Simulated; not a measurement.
Species: Db XV. Configuration: [Rn] 5f5. Method: scalar-relativistic Kohn-Sham, SCAN, spin-polarised, spherical densities, finite nucleus; open shells are filled with parallel spins first (spin-orbit coupling, left out, can overturn this in heavy ions); meta-GGA in the generalised Kohn-Sham scheme; Fermi nuclear charge, rms radius 5.96 fm (estimated from 0.836 A^(1/3) + 0.57 fm); computed with a radial shooting solver on a logarithmic mesh with Libxc functionals.

Normalised radial functions P(r) = r R(r), r in bohr:

r            5d up  6p down
0.0004774   0.0000   0.0017
0.0005514   0.0000   0.0021
0.0006317   0.0000   0.0026
0.0007295   0.0000   0.0033
0.0008425   0.0000   0.0041
0.0009653   0.0001   0.0051
0.001115    0.0001   0.0064
0.001287    0.0001   0.0079
0.001475    0.0002   0.0098
0.001703    0.0002   0.0122
0.001967    0.0004   0.0151
0.002254    0.0005   0.0186
0.002603    0.0007   0.0231
0.002982    0.0010   0.0282
0.003444    0.0015   0.0349
0.003977    0.0022   0.0430
0.004557    0.0031   0.0522
0.005263    0.0044   0.0638
0.006078    0.0064   0.0776
0.006963    0.0090   0.0928
0.008042    0.0129   0.1113
0.009287    0.0184   0.1322
0.01064     0.0257   0.1539
0.01229     0.0362   0.1784
0.01419     0.0508   0.2032
0.01626     0.0693   0.2255
0.01878     0.0953   0.2454
0.02169     0.1295   0.2583
0.02484     0.1705   0.2605
0.02869     0.2244   0.2477
0.03314     0.2891   0.2152
0.03796     0.3592   0.1633
0.04384     0.4393   0.0849
0.05023     0.5143  -0.0088
0.05801     0.5824  -0.1204
0.067       0.6235  -0.2297
0.07676     0.6209  -0.3119
0.08864     0.5563  -0.3533
0.1024      0.4145  -0.3258
0.1173      0.2066  -0.2264
0.1355     -0.0781  -0.0501
0.1564     -0.3909   0.1661
0.1792     -0.6570   0.3554
0.207      -0.8396   0.4757
0.239      -0.8538   0.4564
0.2739     -0.6774   0.2897
0.3163     -0.2983  -0.0126
0.3653      0.2177  -0.3594
0.4185      0.7275  -0.6110
0.4833      1.1780  -0.6904
0.5582      1.4411  -0.5226
0.6395      1.4732  -0.1632
0.7385      1.3055   0.3374
0.8461      1.0287   0.7763
0.9771      0.7022   1.0856
1.128       0.4172   1.1714
1.293       0.2240   1.0512
1.493       0.0985   0.7912
1.724       0.0359   0.4992
1.976       0.0115   0.2725
2.282       0.0027   0.1179
2.635       0.0005   0.0407
3.019       0.0001   0.0118
3.486       0.0000   0.0024

5d up: eigenvalue -468.50 eV, 2 radial nodes at r = 0.131, 0.345 bohr, <r> = 0.646 bohr, 90 % of the charge inside 0.925 bohr. 6p down: eigenvalue -266.64 eV, 4 radial nodes at r = 0.0496, 0.140, 0.315, 0.672 bohr, <r> = 1.14 bohr, 90 % of the charge inside 1.58 bohr.

Empty levels of this run are not shown, since the potential may be unsettled where no density lies.

The run behind this took 0.34 s of wall time on one thread (processor not recorded).
